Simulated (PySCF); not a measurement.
Record of a relaxation.

Compound: [OsCp(CO)3]+, C8H5O3Os (charge +1 and singlet state).
Bonds: Os1–C2, Os1–C3, Os1–C4, Os1–C5, Os1–C6, Os1–C12, Os1–C14, Os1–C16, C2–C3, C2–C6, C3–C4, C4–C5, C5–C6, C12–O13, C14–O15, C16–O17. Hydrogens: H7 on C2; H8 on C3; H9 on C4; H10 on C5; H11 on C6.

Computed by this run: PBE0-D3(BJ)/def2-SVP geometry optimisation, gas phase, def2 core potentials past Kr in PySCF 2.14.0; density fitting, grid level 1; the optimiser is geomeTRIC in internal coordinates, started from a GFN2-xTB structure with every atom displaced at random (about 0.03 Å). 8 of its 17 geometries are shown. The frame can shift and turn from step to step; on so coarse a grid that alone can change the energy by a few meV, and forces under 0.02 eV/Å are noise.

Step 0: E = -16954.4016 eV, largest atomic force 10.225 eV/Å
```
atom  x, y, z in Å  |  force x, y, z in eV/Å
Os1     0.067   -0.074   -0.699   -2.250   3.557   1.156
C2     -1.229   -0.115    1.201    1.622   0.902   0.194
C3     -0.527    1.104    1.227    4.878  -0.914   0.284
C4      1.013    0.790    1.221   -6.969  -2.450  -0.496
C5      1.017   -0.665    1.201    1.553   1.103   1.068
C6     -0.294   -1.172    1.229   -0.063  -1.742   0.359
H7     -2.247   -0.194    1.382   -2.327  -0.325  -0.057
H8     -0.832    2.115    1.393   -0.782   0.761  -0.324
H9      1.719    1.490    1.471    2.254   1.774   0.201
H10     1.929   -1.208    1.431    0.080  -0.465  -0.394
H11    -0.560   -2.235    1.412    0.221   0.588  -0.492
C12     1.622    0.012   -1.759   -7.448  -0.780   4.767
O13     2.492    0.042   -2.381    8.440   0.437  -5.757
C14    -0.839    1.395   -1.758    3.270  -4.699   2.914
O15    -1.285    2.202   -2.347   -2.304   3.772  -2.528
C16    -0.798   -1.321   -1.775   -0.340  -2.529  -1.462
O17    -1.276   -2.165   -2.389    0.165   1.010   0.568
```

Step 2: E = -16955.8643 eV, largest atomic force 0.635 eV/Å
```
atom  x, y, z in Å  |  force x, y, z in eV/Å
Os1     0.031   -0.035   -0.665   -0.376   0.270  -0.073
C2     -1.226   -0.109    1.238    0.061  -0.075   0.059
C3     -0.454    1.093    1.256   -0.360   0.490   0.182
C4      0.921    0.785    1.240    0.396  -0.030   0.493
C5      1.033   -0.650    1.261    0.074  -0.218   0.259
C6     -0.284   -1.195    1.256    0.187   0.144   0.205
H7     -2.315   -0.194    1.329    0.233   0.043  -0.167
H8     -0.812    2.124    1.326   -0.263  -0.126  -0.190
H9      1.714    1.530    1.380   -0.049  -0.305  -0.281
H10     1.960   -1.210    1.384   -0.003  -0.071  -0.198
H11    -0.535   -2.252    1.323    0.007  -0.071  -0.112
C12     1.609    0.018   -1.776    0.073  -0.093  -0.093
O13     2.557    0.064   -2.400   -0.101   0.010   0.111
C14    -0.792    1.362   -1.692   -0.049   0.122  -0.313
O15    -1.301    2.217   -2.238    0.038  -0.054   0.104
C16    -0.808   -1.372   -1.778    0.204   0.048   0.057
O17    -1.326   -2.177   -2.384   -0.073  -0.083  -0.045
```

Step 5: E = -16955.9415 eV, largest atomic force 0.060 eV/Å
```
atom  x, y, z in Å  |  force x, y, z in eV/Å
Os1     0.008   -0.003   -0.647   -0.025   0.037  -0.010
C2     -1.211   -0.117    1.261    0.016  -0.010   0.003
C3     -0.460    1.099    1.287   -0.017   0.000  -0.010
C4      0.925    0.779    1.278   -0.002  -0.021   0.010
C5      1.041   -0.656    1.276    0.043  -0.021  -0.018
C6     -0.269   -1.199    1.273   -0.036  -0.038  -0.029
H7     -2.296   -0.208    1.297   -0.022   0.005   0.006
H8     -0.884    2.105    1.296    0.015   0.015   0.021
H9      1.751    1.488    1.322    0.017   0.036  -0.005
H10     1.968   -1.228    1.304    0.004   0.017  -0.007
H11    -0.517   -2.261    1.279   -0.003  -0.001   0.007
C12     1.589    0.040   -1.756    0.010   0.010   0.011
O13     2.551    0.079   -2.356   -0.020  -0.013   0.016
C14    -0.809    1.385   -1.702    0.018  -0.039   0.030
O15    -1.314    2.242   -2.247   -0.011   0.019  -0.034
C16    -0.799   -1.360   -1.756   -0.015  -0.016  -0.017
O17    -1.303   -2.185   -2.349    0.030   0.017   0.026
```

Step 7: E = -16955.9435 eV, largest atomic force 0.123 eV/Å
```
atom  x, y, z in Å  |  force x, y, z in eV/Å
Os1     0.000    0.006   -0.647   -0.035   0.049   0.027
C2     -1.209   -0.126    1.269   -0.004   0.007  -0.009
C3     -0.461    1.093    1.301   -0.001  -0.002  -0.006
C4      0.925    0.777    1.281    0.009  -0.012  -0.013
C5      1.045   -0.658    1.262    0.001   0.002  -0.015
C6     -0.265   -1.206    1.263    0.013  -0.004  -0.008
H7     -2.294   -0.216    1.312    0.009  -0.004   0.005
H8     -0.884    2.099    1.326    0.002  -0.004   0.006
H9      1.748    1.491    1.319   -0.008  -0.003   0.010
H10     1.976   -1.224    1.273    0.000  -0.006   0.009
H11    -0.510   -2.268    1.261   -0.001   0.000   0.003
C12     1.583    0.054   -1.751   -0.106  -0.001   0.062
O13     2.547    0.087   -2.344    0.106   0.004  -0.062
C14    -0.823    1.392   -1.702    0.032  -0.043   0.006
O15    -1.326    2.242   -2.258   -0.024   0.031  -0.015
C16    -0.796   -1.354   -1.758    0.011  -0.015   0.005
O17    -1.284   -2.189   -2.348   -0.005   0.002  -0.004
```

Step 9: E = -16955.9442 eV, largest atomic force 0.032 eV/Å
```
atom  x, y, z in Å  |  force x, y, z in eV/Å
Os1    -0.006    0.015   -0.647    0.002   0.004  -0.003
C2     -1.204   -0.137    1.275   -0.002   0.005  -0.004
C3     -0.460    1.084    1.313    0.008  -0.002   0.007
C4      0.927    0.772    1.282   -0.003   0.009  -0.009
C5      1.052   -0.663    1.248   -0.001   0.001  -0.002
C6     -0.256   -1.214    1.253    0.006   0.002   0.008
H7     -2.288   -0.233    1.326    0.004  -0.003   0.001
H8     -0.884    2.088    1.354   -0.005  -0.004  -0.004
H9      1.747    1.489    1.324   -0.002  -0.010   0.006
H10     1.985   -1.226    1.250   -0.002  -0.006   0.003
H11    -0.499   -2.278    1.244    0.000  -0.001  -0.004
C12     1.575    0.074   -1.751    0.022   0.003  -0.019
O13     2.541    0.110   -2.343   -0.024   0.006   0.014
C14    -0.838    1.400   -1.698   -0.016   0.017  -0.015
O15    -1.346    2.247   -2.255    0.013  -0.022   0.020
C16    -0.795   -1.346   -1.761    0.005   0.004   0.007
O17    -1.278   -2.184   -2.353   -0.006  -0.002  -0.006
```

Step 11: E = -16955.9442 eV, largest atomic force 0.122 eV/Å
```
atom  x, y, z in Å  |  force x, y, z in eV/Å
Os1    -0.015    0.032   -0.646    0.051  -0.071  -0.043
C2     -1.191   -0.170    1.283    0.005  -0.013   0.007
C3     -0.455    1.055    1.339    0.001   0.009   0.014
C4      0.934    0.754    1.286   -0.022   0.005   0.014
C5      1.069   -0.678    1.223    0.002  -0.007   0.015
C6     -0.235   -1.239    1.230   -0.021   0.006   0.011
H7     -2.273   -0.277    1.346   -0.012   0.006  -0.006
H8     -0.887    2.055    1.406    0.000   0.004  -0.005
H9      1.748    1.476    1.341    0.015   0.008  -0.011
H10     2.004   -1.237    1.210    0.003   0.008  -0.013
H11    -0.470   -2.304    1.203    0.004  -0.001  -0.008
C12     1.556    0.131   -1.761    0.099   0.017  -0.056
O13     2.520    0.191   -2.357   -0.107  -0.001   0.058
C14    -0.870    1.421   -1.673   -0.024   0.015   0.031
O15    -1.392    2.268   -2.217    0.010  -0.007  -0.001
C16    -0.797   -1.322   -1.775   -0.015   0.017  -0.014
O17    -1.277   -2.156   -2.376    0.011   0.005   0.008
```

Step 14: E = -16955.9446 eV, largest atomic force 0.045 eV/Å
```
atom  x, y, z in Å  |  force x, y, z in eV/Å
Os1    -0.016    0.034   -0.646    0.021  -0.039  -0.011
C2     -1.187   -0.183    1.285    0.001  -0.005   0.006
C3     -0.454    1.044    1.348   -0.008   0.001   0.001
C4      0.935    0.747    1.290    0.000  -0.002   0.014
C5      1.074   -0.685    1.217   -0.011  -0.005   0.010
C6     -0.228   -1.249    1.223   -0.004   0.008   0.001
H7     -2.269   -0.293    1.348   -0.001   0.005  -0.004
H8     -0.889    2.041    1.420    0.003   0.001  -0.001
H9      1.749    1.471    1.347    0.001   0.000  -0.009
H10     2.011   -1.240    1.197    0.003   0.005  -0.009
H11    -0.461   -2.314    1.188    0.004  -0.001  -0.002
C12     1.551    0.151   -1.767   -0.031   0.012   0.019
O13     2.509    0.224   -2.368    0.029   0.005  -0.020
C14    -0.880    1.428   -1.656    0.002  -0.004   0.017
O15    -1.404    2.279   -2.193   -0.008   0.011  -0.003
C16    -0.795   -1.312   -1.783   -0.004   0.006  -0.006
O17    -1.273   -2.144   -2.389    0.003   0.001  -0.003
```

Step 16: E = -16955.9447 eV, largest atomic force under 0.02 eV/Å
```
atom  x, y, z in Å  |  force x, y, z in eV/Å
Os1    -0.013    0.031   -0.645   -0.003  -0.002   0.002
C2     -1.188   -0.182    1.284    0.000  -0.001   0.001
C3     -0.455    1.045    1.346   -0.002  -0.003  -0.003
C4      0.935    0.748    1.291    0.003  -0.003   0.004
C5      1.072   -0.685    1.221    0.000  -0.002   0.001
C6     -0.230   -1.248    1.226    0.000   0.000  -0.004
H7     -2.271   -0.290    1.344    0.001   0.000   0.000
H8     -0.889    2.044    1.414    0.001   0.000   0.002
H9      1.749    1.470    1.344   -0.001   0.000  -0.002
H10     2.010   -1.240    1.201    0.000   0.000  -0.001
H11    -0.463   -2.313    1.191    0.001   0.000   0.001
C12     1.552    0.148   -1.767   -0.008   0.005   0.004
O13     2.508    0.223   -2.372    0.008   0.005  -0.004
C14    -0.877    1.427   -1.653   -0.002   0.001  -0.002
O15    -1.401    2.279   -2.187   -0.001  -0.001   0.006
C16    -0.794   -1.314   -1.785    0.003  -0.001  -0.001
O17    -1.274   -2.144   -2.392    0.001   0.002  -0.004
```

Task: Summarise the path.

Result: The energy falls by 148.89 kJ/mol from step 0 to step 16; nine tenths of that is first reached at step 2. It never rises by more than 0.2 meV. The largest force goes from 10.225 to under 0.02 eV/Å. Among the bonds C3–C4 changes most, from 1.572 to 1.422 Å; the atoms move by 0.094 Å rms after alignment.

The cost below is that of the whole optimisation. The run took 8.6 min of wall time on an AMD EPYC 7R13 with one thread, no GPU, shared host with 48 logical CPUs at a one-minute load of 30, and the process peaked at 1.1 GiB of memory.
